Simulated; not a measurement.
Starting geometry of a relaxation: [YH2]+, start shape: linear.

```xyz
3

Y      0.0000     0.0000     0.0000
H      0.0000     0.0000     2.1432
H      0.0000     0.0000    -2.1432
```
Charge +1, spin multiplicity 1.

Task: Where does a relaxation with PBE/def2-TZVP with def2 ECPs, restricted take it?

Result: After 5 energy evaluations the energy has fallen by 3.65 kcal/mol and the intended bonds are there, in a shape that is linear. The end point (D∞h): saddle of order 2, 1300i, 1300i cm⁻¹. The lowest imaginary mode moves mainly H2, H3. The symmetry of the start probably held the run here.
Followed downhill from there, the structure relaxes by a further 34.3 kcal/mol and now the bonds are those of the previous point, in a shape that is bent, 105° (now against before: H–Y 1.89 against 2.00 Å; sorted bond angles differing by up to 75°). The end point (C2v): minimum.

Final geometry:
Bond lengths (Å): Y1–H2 1.889, Y1–H3 1.889; angles (°): H2–Y1–H3 104.6.

Bonds are judged by distance (1.2 times the sum of covalent radii, 1.32 for bridging hydrogen, 1.5 where pieces are held stiffly; atoms across a flat four-ring of two O, N, S or halogen bridges, and doubly bridged s-block atoms, are not joined).
